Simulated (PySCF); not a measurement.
## Correlation energy of Li⁻ (lithium, charge -1)

[He] 2s2, closed-shell 1S. Calculation: PySCF 2.14, in aug-cc-pCVQZ (9s8p6d4f2g, 109 functions); no relativity, point nucleus. Frozen: nothing; 4 electrons correlated.

```json
{"level": "CCSD", "correlation energy (mhartree)": "-70.48"}
{"level": "(T)", "correlation energy (mhartree)": "-0.36"}
{"level": "CCSD(T)", "correlation energy (mhartree)": "-70.84"}
```

Diagnostics: T1 = 0.043, D1 = 0.0861, largest double amplitude 0.118.

T1 exceeds 0.03, a sign that the reference determinant is poor.

Cost of the coupled-cluster step: 5.6 s of wall time on 2 threads of Neoverse-V2 (shared host), for 4 correlated electrons.
